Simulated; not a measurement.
`O=C=N[Si](F)(F)F` + NH₃ → `N[Si](F)(F)F` + `N=C=O`  (ligand exchange at the Si–N bond)

Program: an electronic-structure code. Geometries: PBE0-D4/def2-TZVP. ΔE: electronic, gas phase. CCSD(T)/CBS is the MP2 limit (def2-TZVPP, def2-QZVPP) plus CCSD(T) − MP2 in def2-TZVPP, frozen cores. This one scheme is used for every species. DFT in def2-TZVPP. HSE06 is defined as in plane-wave codes. One conformer a species, not always the lowest.

| level | ΔE (kcal/mol) |
| --- | --- |
| r2SCAN-D4 | 5.6 |
| r2SCANh-D4 | 5.8 |
| HSE06-D4 | 5.7 |
| r2SCAN | 5.5 |
| r2SCAN0 | 5.9 |
| BHLYP | 6.4 |
| CCSD(T)/def2-TZVPP | 6.1 |
| SCS-MP2/def2-QZVPP | 6.5 |

Question: What does CCSD(T)/CBS give? (An estimate is asked.)

Answer: The calculation gave: +5.9 kcal/mol. The listed levels differ from it by -0.3, -0.1, -0.2, -0.4, 0.0, 0.5, 0.2, 0.6 kcal/mol.

Largest T1 diagnostic among the species: 0.018.

Leaving LDA and LC-ωPBE aside and taking each functional with its dispersion term where it has one, the values, not all of them listed here, spread over 1.8 kcal/mol, from PBE-D4 to BHLYP-D4. LDA lies −0.9 kcal/mol from PBE without D4. From BLYP to BHLYP (50 % exact exchange), in def2-TZVPP and without D4, ΔE moves by +1.2 kcal/mol. In def2-TZVPP, CCSD(T) changes the Hartree–Fock value by −1.7 kcal/mol (the triples alone add −0.2 kcal/mol) and MP2 changes it by −1.3 kcal/mol.

CCSD(T)/CBS has its own doubt, a few kJ/mol and more with outer-core shells, so smaller differences from it don't rank the levels.

Wall-clock times of runs on species here (4 to 7 atoms): PBE-D4/def2-TZVPP single point (4 runs), 1.1 to 2.8 s each; PBE0-D4/def2-TZVP vibrational analysis (4 runs), 7.5 s to 2.8 min each. They ran on 2 to 4 threads of AMD EPYC 7R13 (where recorded). Some hosts were shared, and the program was a development build.
